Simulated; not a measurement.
Results of a calculation; reference values are marked as such.
All-electron atom: neutral flerovium in [Rn] 5f14 6d10 7s1.5 7p2.5 (fractional occupations, a model configuration). Code: a radial shooting solver on a logarithmic mesh with Libxc functionals. Model: scalar-relativistic Kohn-Sham, LDA (Slater exchange, Perdew-Wang correlation), spin-unpolarised, spherical densities, finite nucleus; Fermi nuclear charge, rms radius 6.1 fm (estimated from 0.836 A^(1/3) + 0.57 fm).

Local quantities along the radius. ELF = 1/(1 + alpha^2) is the electron localisation function; alpha = (tau - tau_W)/tau_unif compares the Pauli kinetic energy density with that of the uniform gas. tau is taken from the large components.

r (bohr)	ELF	alpha
0.00136	0.999	0.02404
0.001609	0.999	0.02910
0.001888	0.999	0.03553
0.002216	0.998	0.04423
0.0026	0.997	0.05632
0.003051	0.995	0.07353
0.003581	0.990	0.09871
0.004236	0.981	0.1390
0.004971	0.962	0.1987
0.005833	0.921	0.2926
0.006845	0.838	0.4399
0.008033	0.696	0.6616
0.009502	0.513	0.9747
0.01115	0.381	1.275
0.01309	0.333	1.415
0.01536	0.373	1.297
0.01802	0.489	1.023
0.02132	0.635	0.7582
0.02502	0.730	0.6085
0.02936	0.757	0.5673
0.03445	0.707	0.6439
0.04043	0.569	0.8712
0.04782	0.398	1.230
0.05612	0.351	1.361
0.06586	0.455	1.093
0.07729	0.618	0.7855
0.0907	0.694	0.6643
0.1064	0.631	0.7651
0.1259	0.434	1.143
0.1478	0.342	1.388
0.1734	0.475	1.051
0.2035	0.657	0.7220
0.2388	0.695	0.6620
0.2825	0.544	0.9156
0.3315	0.320	1.458
0.389	0.352	1.357
0.4565	0.577	0.8559
0.5357	0.650	0.7344
0.6337	0.567	0.8732
0.7436	0.459	1.086
0.8727	0.440	1.127
1.024	0.511	0.9782
1.202	0.566	0.8758
1.422	0.551	0.9032
1.668	0.494	1.012
1.958	0.430	1.151
2.297	0.373	1.296
2.696	0.327	1.435
3.164	0.299	1.531
3.743	0.289	1.567
4.392	0.273	1.632
5.154	0.218	1.896
6.048	0.128	2.605
7.098	0.051	4.301
8.396	0.012	8.892
9.853	0.002	21.61
11.56	0.000	64.49

On this mesh the ELF has minima near r = 0.013, 0.056, 0.15, 0.33, 0.87 bohr, which separate the shells, and maxima near 0.029 (0.76), 0.091 (0.69), 0.24 (0.70), 0.54 (0.65), 1.2 (0.57).

The calculation behind this took 0.27 s (wall time) on one thread (processor not recorded).
